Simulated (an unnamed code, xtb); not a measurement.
# C3H5BrClF: 5 structures ranked

5 gas-phase structures of C3H5BrClF, from a drawn sample of its isomers (lower ones may exist). Each was relaxed with GFN2-xTB; where two conformers were screened, the lower at r2SCAN-D4/def2-SVP//GFN2-xTB is listed:

A. `FC[C@H](Br)CCl`, a singlet
B. `C[C@](F)(Cl)CBr`, a singlet
C. `CC[C@](F)(Cl)Br`, a singlet
D. `C[C@@H](F)[C@H](Cl)Br`, a singlet
E. `C[C@](F)(Br)CCl`, a singlet

**Question.** Make a reasoned guess at their ranking by r2SCAN-D4/def2-SVP//GFN2-xTB single-point energy.

**Answer.** Calculated order at r2SCAN-D4/def2-SVP//GFN2-xTB: B (0.0), E (1.5), C (4.1), D (7.1), A (7.2) kcal/mol. Less than 1 kcal/mol parts D and A, so the order within that pair means little.

Energies above the lowest of each column, in kcal/mol; the last columns are at r2SCAN-D4/def2-SVP geometries:

| structure | GFN2-xTB | HF/STO-3G | r2SCAN-D4/def2-SVP//GFN2-xTB | r2SCAN-D4/def2-SVP | CCSD(T)/def2-SVP + ΔMP2/def2-TZVPP |
| --- | --- | --- | --- | --- | --- |
| B | 0.0 | 0.0 | 0.0 | 0.0 | 0.0 |
| E | 2.3 | 2.8 | 1.5 | 1.6 | 1.5 |
| C | 3.0 | 2.2 | 4.1 | 4.0 | 5.7 |
| D | 5.3 | 8.1 | 7.1 | 7.0 | 5.7 |
| A | 5.4 | 7.8 | 7.2 | 7.3 | 5.0 |

Every level run on B puts it lowest or level with the lowest. CCSD(T)/def2-SVP + ΔMP2/def2-TZVPP orders those it was run on as B (0.0), E (1.5), A (5.0), C (5.7), D (5.7) kcal/mol. Less than 1 kcal/mol parts A and C; C and D, so the order within those pairs means little. Flexible structures stand in one conformer each, not always the lowest. ΔMP2 is the change of the MP2 energy from the smaller to the larger basis.

Over these structures GFN2-xTB departs from r2SCAN-D4/def2-SVP//GFN2-xTB by 1.0 kcal/mol on average once a common shift is removed. The r2SCAN-D4/def2-SVP//GFN2-xTB energy: about 1.7 s on a shared host (unnamed code).

Hardware used for the timed runs behind this: 4 threads of Arm Neoverse V1. The machines were shared, and the unnamed code was a development build.
